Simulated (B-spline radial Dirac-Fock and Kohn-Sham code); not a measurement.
Magnetic form factor of the 4f shell of Md⁵³⁺

System: Md⁵³⁺ in the configuration 1s2 2s2 2p6 3s2 3p6 3d10 4s2 4p6 4d10 4f2.

The run's input, task.json:

```json
{"items": [{
  "Z": 101,
  "q": 53,
  "cfg": [[1, 0, 2], [2, 0, 2], [2, 1, 6], [3, 0, 2], [3, 1, 6], [3, 2, 10], [4, 0, 2], [4, 1, 6], [4, 2, 10], [4, 3, 2]],
  "A": 258,
  "rrms": 5.8921,
  "do": ["scatter"],
  "s": [0.0, 0.07, 0.09, 0.11, 0.14, 0.17, 0.21, 0.27, 0.33, 0.4, 0.5, 0.62, 0.76, 0.94, 1.17, 1.44, 1.78, 2.2, 2.72, 3.36, 4.16, 5.14, 6.35],
  "pz": [0, 0.1, 0.2, 0.3, 0.4, 0.5, 0.6, 0.8, 1.0, 1.2, 1.4, 1.6, 1.8, 2.0, 2.5, 3.0, 4.0, 5.0, 7.0, 10.0, 15.0, 20.0, 30.0, 40.0, 60.0, 100.0],
  "hv_scatter": [2000, 5000, 8047.8, 20000, 30000, 100000, 200000, 1000000]
}]}
```

Launch: `python xray_run.py task.json out`

Model: configuration-average Dirac-Fock orbitals. Program: a B-spline atomic structure program. ⟨j_K⟩ is the integral of the 4f radial density with the spherical Bessel function j_K(4πsr), s = sin θ/λ.

Hund's rules give S = 1, L = 5, J = 4 for 4f2, so g = 0.800, and the dipole approximation is F = ⟨j0⟩ + C₂⟨j2⟩ with C₂ = (2 − g)/g = 1.500.

| s (Å⁻¹) | ⟨j0⟩ | ⟨j2⟩ | ⟨j4⟩ | ⟨j6⟩ | F (dipole) |
| --- | --- | --- | --- | --- | --- |
| 0 | 1.0000 | 0.0000 | 0.0000 | 0.0000 | 1.0000 |
| 0.07 | 0.9973 | 0.0011 | 0.0000 | 0.0000 | 0.9989 |
| 0.09 | 0.9955 | 0.0018 | 0.0000 | 0.0000 | 0.9982 |
| 0.11 | 0.9932 | 0.0027 | 0.0000 | 0.0000 | 0.9973 |
| 0.14 | 0.9891 | 0.0044 | 0.0000 | 0.0000 | 0.9956 |
| 0.17 | 0.9839 | 0.0064 | 0.0000 | 0.0000 | 0.9935 |
| 0.21 | 0.9756 | 0.0097 | 0.0000 | 0.0000 | 0.9901 |
| 0.27 | 0.9599 | 0.0159 | 0.0001 | 0.0000 | 0.9838 |
| 0.33 | 0.9406 | 0.0234 | 0.0002 | 0.0000 | 0.9758 |
| 0.4 | 0.9139 | 0.0338 | 0.0005 | 0.0000 | 0.9647 |
| 0.5 | 0.8686 | 0.0511 | 0.0011 | 0.0000 | 0.9452 |
| 0.62 | 0.8048 | 0.0747 | 0.0024 | 0.0000 | 0.9169 |
| 0.76 | 0.7206 | 0.1046 | 0.0051 | 0.0002 | 0.8774 |
| 0.94 | 0.6034 | 0.1431 | 0.0109 | 0.0005 | 0.8181 |
| 1.17 | 0.4519 | 0.1864 | 0.0222 | 0.0016 | 0.7315 |
| 1.44 | 0.2898 | 0.2209 | 0.0408 | 0.0045 | 0.6212 |

Radial moments of the shell: ⟨r²⟩ = 0.07609, ⟨r⁴⟩ = 0.009052, ⟨r⁶⟩ = 0.001555 in powers of bohr.

Values without a named source are computed, but for edge energies of neutral atoms, which are taken from tables.
